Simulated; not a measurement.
Reactions of GeH12Si4 (`[SiH3][SiH2][SiH2][SiH2][GeH3]`).

Program: an electronic-structure code. Geometries: PBE0-D4/def2-TZVP. ΔE: electronic, gas phase. CCSD(T)/CBS adds triple-zeta CCSD(T) − MP2 to the extrapolated MP2 energy (def2 sets, frozen cores). This one scheme is used for every species. Functionals use def2-TZVPP. For Ge outer-core shells are correlated without core-valence functions, which leaves a few kJ/mol of doubt a bond. Scalar relativity is left out up to krypton. One conformer a species, not always the lowest.

```csv
reaction,ωB97X-V (kJ/mol)
`[SiH3][SiH2][SiH2][SiH2][GeH3]` + `SS` → `S[S][GeH3]` + `[SiH3][SiH2][SiH2][SiH3]`,-20
`[SiH3][SiH2][SiH2][SiH2][GeH3]` + CH₃NH₂ → `CN[SiH2][SiH3]` + `[SiH3][SiH2][GeH3]`,-22
`[SiH3][SiH2][SiH2][SiH2][GeH3]` + H₂ → `[SiH3][SiH2][SiH2][SiH3]` + GeH₄,1
`[SiH3][SiH2][SiH2][SiH2][GeH3]` + HCl → `Cl[SiH2][GeH3]` + `[SiH3][SiH2][SiH3]`,-75
`[SiH3][SiH2][SiH2][SiH2][GeH3]` + `BN[SiH2]Cl` → `BN([SiH2][SiH3])[SiH2]Cl` + `[SiH3][SiH2][GeH3]`,-19
`[SiH3][SiH2][SiH2][SiH2][GeH3]` + H₂ → `[SiH3][SiH2][GeH3]` + `[SiH3][SiH3]`,-6
`[SiH3][SiH2][SiH2][SiH2][GeH3]` + `CSBO` → `CSBO[SiH3]` + `[SiH3][SiH2][SiH2][GeH3]`,-75
`[SiH3][SiH2][SiH2][SiH2][GeH3]` + `COB[SiH3]` → `[SiH3]BOC[SiH3]` + `[SiH3][SiH2][SiH2][GeH3]`,34
`[SiH3][SiH2][SiH2][SiH2][GeH3]` + HCl → `Cl[SiH2][SiH2][GeH3]` + `[SiH3][SiH3]`,-76
`[SiH3][SiH2][SiH2][SiH2][GeH3]` → `[SiH3][SiH2][SiH2][SiH3]` + `[GeH2]`,199
```

Question: Give the CCSD(T)/CBS values in the same order. (Best estimate.)

Answer: the program gave: -19, -20, 8, -71, -21, -1, -78, 34, -73, 197 kJ/mol.

Largest T1 diagnostic: 0.015, for `[SiH3]BOC[SiH3]`.

Wall-clock times of runs on species here (2 to 17 atoms): PBE0-D4/def2-TZVPP single point (22 runs), 0.05 to 11 s each on 2 to 8 threads, plus one NVIDIA H100 GPU for 2 of the runs; PBE0-D4/def2-TZVP vibrational analysis (18 runs), 0.15 s to 3.4 min each on 2 to 8 threads. They ran on various AMD EPYC, Arm Neoverse and Intel Xeon processors (where recorded). Some hosts and some GPUs were shared with other jobs. The program was a development build.
